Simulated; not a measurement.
## Two structures, one formula

The two ends of one reaction step of C₂H₇AlF₂, singlet (PBE0-D4/def2-TZVP).

A:

```xyz
12
angstrom
Al -0.1700 0.2006 0.2105
C 1.7446 0.2417 0.5311
C -1.0503 0.0155 -1.5103
F -1.1289 0.9232 1.4436
H -1.2782 -0.6901 1.8264
F -0.8665 -1.4070 1.3419
H 1.9881 0.1627 1.5940
H 2.1840 1.1764 0.1674
H 2.2577 -0.5718 0.0093
H -0.9302 0.9220 -2.1127
H -0.6265 -0.8083 -2.0926
H -2.1238 -0.1649 -1.4089
```

B:

```json
{"atom": "Al1", "x (Å)": "-1.1242", "y (Å)": "0.3078", "z (Å)": "0.4384"}
{"atom": "C2", "x (Å)": "1.6021", "y (Å)": "-0.1887", "z (Å)": "0.7892"}
{"atom": "C3", "x (Å)": "-1.0837", "y (Å)": "-0.0355", "z (Å)": "-1.4586"}
{"atom": "F4", "x (Å)": "-1.0239", "y (Å)": "1.8409", "z (Å)": "1.0409"}
{"atom": "H5", "x (Å)": "0.8731", "y (Å)": "-0.9159", "z (Å)": "1.1627"}
{"atom": "F6", "x (Å)": "-1.5774", "y (Å)": "-0.8565", "z (Å)": "1.5166"}
{"atom": "H7", "x (Å)": "2.4694", "y (Å)": "-0.2467", "z (Å)": "1.4462"}
{"atom": "H8", "x (Å)": "1.2368", "y (Å)": "0.8427", "z (Å)": "0.8376"}
{"atom": "H9", "x (Å)": "1.8883", "y (Å)": "-0.4367", "z (Å)": "-0.2310"}
{"atom": "H10", "x (Å)": "-0.4178", "y (Å)": "0.6575", "z (Å)": "-1.9778"}
{"atom": "H11", "x (Å)": "-0.7610", "y (Å)": "-1.0565", "z (Å)": "-1.6745"}
{"atom": "H12", "x (Å)": "-2.0817", "y (Å)": "0.0878", "z (Å)": "-1.8899"}
```

Basis: def2-TZVPP; cores frozen in the correlated methods. B3LYP uses VWN-RPA correlation.

Problem. Which structure is lower at CCSD(T), and by how much? (An estimate is asked for; the value comes from the calculation.)

Solution. By the calculation: B, by 1.600 eV (electronic energy, against the other). By their contacts, A is C₂H₇AlF₂ ([CH3][Al]([CH3])([F])[FH]) and B is a complex of CH₃AlF₂ ([CH3][Al]([F])[F]) + CH₄.

All methods give the same order:

```
      method  E(B) − E(A) (eV)
       SPW92            -1.291
      PBE-D4            -1.488
     BLYP-D4            -1.638
   r2SCAN-D4            -1.585
      B97M-V            -1.639
     PBE0-D4            -1.518
    B3LYP-D4            -1.645
  r2SCAN0-D4            -1.590
    BHLYP-D4            -1.690
CAM-B3LYP-D4            -1.618
     wB97X-V            -1.593
     wB97M-V            -1.566
      B2PLYP            -1.644
    PBE-QIDH            -1.566
  RPA on PBE            -1.585
          HF            -1.850
         MP2            -1.617
        CCSD            -1.639
     CCSD(T)            -1.600
```

T1 diagnostic: at most 0.012.

Labels in which every atom is bracketed show which atoms are joined, not bond orders.

For scale, one of the runs: CCSD(T)/def2-TZVPP, 264 basis functions, launched by `dft run in.yaml --threads 8 --pin off --events-out ev --progress --plain --max-ram 19148MiB`. Hardware: 8 CPU threads of an Arm Neoverse V1, shared host. Wall time 2 min; peak host memory 6.7 GiB.
